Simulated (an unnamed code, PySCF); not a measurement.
Energy difference R1 + R2 → P1, each structure at its B3LYP-D3(BJ)/def2-TZVP stationary point, reached from a drawn start (curvature not checked).
R1: H2O (SMILES O), charge 0, multiplicity 1.
P1, Ge2H8O2 (SMILES O.[GeH3][O][GeH3]) (charge 0, multiplicity 1):
```xyz
12

O     -0.09055     0.31612    -0.10771
Ge    -1.54781     0.02722     0.90178
H     -1.24083    -1.10399     1.89892
H     -2.65076    -0.35756    -0.08935
H     -1.87504     1.33351     1.65034
Ge     1.52826     0.85335     0.45484
H      1.36461     2.22442     1.13780
H      2.38242     0.94264    -0.81381
H      2.07427    -0.18461     1.45147
O      0.12507    -1.71525    -2.07425
H      0.03630    -0.96114    -1.46649
H     -0.10583    -1.37470    -2.94344
```
R2: Ge2H6O (SMILES [GeH3][O][GeH3]), charge 0, multiplicity 1.

P less R. No zero-point or thermal terms; no spin–orbit coupling. One arrangement of each flexible species, with no search for the lowest. No counterpoise correction.

Correlated levels freeze the cores. In cc and def2 sets filled d and f shells under p-block atoms count as core. CBS: X⁻³ extrapolation of the correlation energy, Hartree–Fock from the larger set.

Run with the unnamed code; PySCF for the D3/D4 terms. All values are computed, each at the level named.

The comparison value is -249.4 meV (MP2/CBS(aug-cc-pVTZ, aug-cc-pVQZ) + ΔCCSD(T)/aug-cc-pVTZ). It is a level with limits of its own, not the exact answer.

**Question.** Order these levels by how close they come to the comparison value for the reaction energy, closest first: HF/aug-cc-pVQZ, MP2/aug-cc-pVDZ, B3LYP-D4/def2-TZVPPD, revPBE-D3(BJ)/def2-TZVPPD. Give each level's value less the comparison value.

**Answer.** revPBE-D3(BJ)/def2-TZVPPD (1.8 meV), B3LYP-D4/def2-TZVPPD (-21.0 meV), MP2/aug-cc-pVDZ (-46.5 meV), HF/aug-cc-pVQZ (144.5 meV)
